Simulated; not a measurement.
`ClC[SiH2][SnH3]` + PH₃ → `P[SiH2]CCl` + `[SnH4]` at 600 K and 1 bar (cleavage of the Si–Sn bond).

Computed with an electronic-structure code on PBE0-D4/def2-TZVP structures; ΔE is electronic, products minus reactants. CCSD(T)/CBS adds triple-zeta CCSD(T) − MP2 to the extrapolated MP2 energy (def2 sets, frozen cores). This one scheme is used for every species. def2 core potentials past Kr. For Sn outer-core shells are correlated without core-valence functions, which leaves a few kJ/mol of doubt a bond. Each species was taken in one conformer, which may not be the lowest.

```json
{"species": "`ClC[SiH2][SnH3]`", "CCSD(T)/CBS energy (Eh)": "-1005.12998", "H − E (kJ/mol)": "242.2", "S (J/(mol·K))": "489.8"}
{"species": "PH₃", "CCSD(T)/CBS energy (Eh)": "-342.72256", "H − E (kJ/mol)": "86.3", "S (J/(mol·K))": "240.2"}
{"species": "`P[SiH2]CCl`", "CCSD(T)/CBS energy (Eh)": "-1131.45718", "H − E (kJ/mol)": "226.8", "S (J/(mol·K))": "439.7"}
{"species": "`[SnH4]`", "CCSD(T)/CBS energy (Eh)": "-216.39156", "H − E (kJ/mol)": "98.5", "S (J/(mol·K))": "271.3"}
```

H − E and S are ideal-gas, rigid-rotor, harmonic terms from PBE0-D4/def2-TZVP, for one conformer and one mirror image of each species. 1 Eh = 2625.50 kJ/mol, R = 8.31446 J/(mol·K).

Task: By hand: ΔE, ΔH, ΔS and ΔG.

Result: ΔE = (-1131.45718) + (-216.39156) − (-1005.12998) − (-342.72256) = 0.00380 Eh = 10.0 kJ/mol. Δ(H − E) = 226.8 + 98.5 − 242.2 − 86.3 = -3.2, so ΔH = 6.8 kJ/mol. ΔS = 439.7 + 271.3 − 489.8 − 240.2 = -19.0 J/(mol·K). ΔG = 6.8 − 600 × (-19.0)/1000 = 18.2 kJ/mol.

Task: By hand: the equilibrium constant, and the temperature at which ΔG would vanish if ΔH and ΔS stayed fixed.

Result: log₁₀ K = −ΔG/(RT ln 10) = -1.6. ΔH and −TΔS have one sign here, so there is no such temperature.

TΔS isn't small against ΔH here. A doubt of 5 kJ/mol in ΔE shifts log₁₀ K by 0.4 here. Other conformers and mirror images would add mixing entropy, several J/(mol·K) or more a flexible species. Modes under 60 cm⁻¹, often nearly free rotors, make the harmonic entropy too high. These are equilibria of isolated gas molecules and say nothing of rates. Largest T1 diagnostic: 0.013 (customary marks: 0.02 for closed shells, 0.045 for open ones).

Wall times of runs on species here (4 to 11 atoms): PBE0-D4/def2-TZVP relaxation (4 runs), 2.5 to 44 s each; PBE0-D4/def2-TZVP vibrational analysis (4 runs), 8.5 s to 4.1 min each. They ran on 2 to 4 threads of various AMD EPYC and Arm Neoverse processors (where recorded). Some hosts were shared, and the program was a development build.
